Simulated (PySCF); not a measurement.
From orbital energies to the Hartree-Fock energy

System: HBF, charge +1, singlet, at a GFN2-xTB geometry (a state made from the parent by changing its charge). Level: HF/def2-TZVP run with PySCF. Sums are taken with unrounded values, so a last digit can differ.

Occupied orbital energies (Eh, each doubly occupied): -26.70275, -8.08868, -2.03347, -1.17137, -1.06434, -1.06434, -0.97520. One-electron energy -215.01822 Eh, nuclear repulsion 24.14656 Eh.

### Question
Work out the total energy, and say why twice the sum of orbital energies isn't the electronic energy.

### Answer
Twice the sum of the occupied levels is -82.20028 Eh. It holds the one-electron energy once and the electron-electron energy twice, since each pair is counted from both sides: 2Σε = E1 + 2 E2. So E2 = (-82.20028 - (-215.01822))/2 = 66.40897 Eh, and E = E1 + E2 + E_nuc = -124.46269 Eh. PySCF's converged energy is -124.46269 Eh.
